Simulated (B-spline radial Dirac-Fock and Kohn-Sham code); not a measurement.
# Auger decay of the L1 hole in No⁴⁺

System: nobelium as No⁴⁺ in the configuration [Rn] 5f12.

Calculated with a radial atomic solver, using independent-particle radiative and Coulomb Auger rates from relativistic LDA hole-state orbitals, with Dirac-Fock energies. Kinetic energies are configuration averages from the vacuum level; the two-hole energies are estimated from single-hole states.

```
transition  kinetic energy (eV)  width (meV)  share (%)
   L1-L2N6                    –          192        1.4
   L1-L2N7                    –          258        1.9
   L1-L2O1                389.3          100        0.7
   L1-L2O2                478.4         69.7        0.5
   L1-L3M3               1473.2          402        2.9
   L1-L3M4               2129.2         3320       24.3
   L1-L3M5               2429.9         3850       28.2
   L1-L3N1               5151.9          252        1.8
   L1-L3N2               5356.7          101        0.7
   L1-L3N3               5789.4          110        0.8
   L1-L3N4               6111.2          578        4.2
   L1-L3N5               6189.4          659        4.8
   L1-L3N6                    –          317        2.3
   L1-L3N7                    –          369        2.7
   L1-L3O4               7129.2          124        0.9
   L1-L3O5               7146.8          138        1.0
   L1-M1M1              13687.8         96.3        0.7
   L1-M1M2              14148.8          206        1.5
   L1-M1M3              15686.3          262        1.9
   L1-M1M4              16346.6          184        1.3
   L1-M1M5              16635.4          205        1.5
   L1-M2M5              17072.6         96.7        0.7
   L1-M4M5              19278.3          265        1.9
   L1-M1N3              19961.8         71.6        0.5
```

A dash stands for an energy that rests on an unreliable hole state.

Coster-Kronig rates are the weakest part of this model and often come out 1.5 to 2.5 times too large. The listed channels hold 90 % of the non-radiative rate. Summed by principal shells, of 13.6 eV in all: LLM 55.5 %, LLN 20.8 %, LMM 10.6 %, LLO 5.6 %, LMN 4.9 %, LMO 1.1 %.
